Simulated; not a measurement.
A search over several starts for the lowest SCF solution of Ag(en)Br2 (C₂H₈AgBr₂N₂) at the given spin, in a small basis.

```yaml
crystal:
  periodic: [false, false, false]
  atoms:
    - {symbol: Ag, position_ang: [-1.294933, -1.312641, 0.004663]}
    - {symbol: N, position_ang: [1.008685, -1.015223, 0.058965]}
    - {symbol: C, position_ang: [1.339097, 0.363316, -0.320470]}
    - {symbol: C, position_ang: [0.344978, 1.344204, 0.315268]}
    - {symbol: N, position_ang: [-1.029002, 0.994020, -0.062837]}
    - {symbol: H, position_ang: [1.316191, -1.254867, 1.010452]}
    - {symbol: H, position_ang: [1.394515, -1.731679, -0.568042]}
    - {symbol: H, position_ang: [2.376473, 0.659110, -0.043772]}
    - {symbol: H, position_ang: [1.270344, 0.436984, -1.426376]}
    - {symbol: H, position_ang: [0.420354, 1.277411, 1.421185]}
    - {symbol: H, position_ang: [0.626011, 2.385392, 0.037418]}
    - {symbol: H, position_ang: [-1.272550, 1.294852, -1.015472]}
    - {symbol: H, position_ang: [-1.750723, 1.372178, 0.562870]}
    - {symbol: Br, position_ang: [-3.788846, -1.010535, 0.057303]}
    - {symbol: Br, position_ang: [-0.960605, -3.802552, -0.031165]}
basis:
  gaussian: {orbitals: def2-SVP, initial_orbitals: start.molden}
magnetization: {spin_polarized: true, initial_magnetization: 1}
hamiltonian: {xc: pbe0, dispersion: d4}
output: {orbitals: {seedname: orbitals}}
```

The file start.molden holds the orbitals of an earlier run on this structure, at another level or in another basis.

```sh
$ dft run in.yaml --threads 6 --pin off --events-out ev --progress --plain --max-ram 7833MiB
```

It prints (some lines left out):

```
Functional definition: PBE0
1932 factors; integrals over basis functions are off by at most 1.2e-3 eV
mean field evaluation 1: about -149234.8480 eV, gradient 6.9e0 eV
mean field evaluation 2: about -149235.0206 eV, gradient 2.3e-1 eV
mean field evaluation 4: about -149235.3003 eV, gradient 3.8e-3 eV
mean field evaluation 8: about -149228.2996 eV, gradient 3.9e1 eV
mean field evaluation 16: about -149235.3001 eV, gradient 1.5e-1 eV
mean field evaluation 32: about -149235.1878 eV, gradient 1.6e0 eV
mean field -149235.30029445 eV, -5484.2961305012 hartree, gradient 2.3e-5 eV, S^2 0.754394; 5 other end points of the search recorded, 0 dependent functions left out
reference -149235.30033841 eV, -5484.2961321169 hartree; 62, 61 occupied and 129, 130 virtual orbitals, 1932 factors
Total energy: -149235.70972170 eV, -5484.3111766754 hartree
```

Run time 11 s (6 threads of Intel Xeon on a shared host), peak host memory 0.99 GiB.

In the def2 sets Ag takes a core potential; there is no spin–orbit coupling.
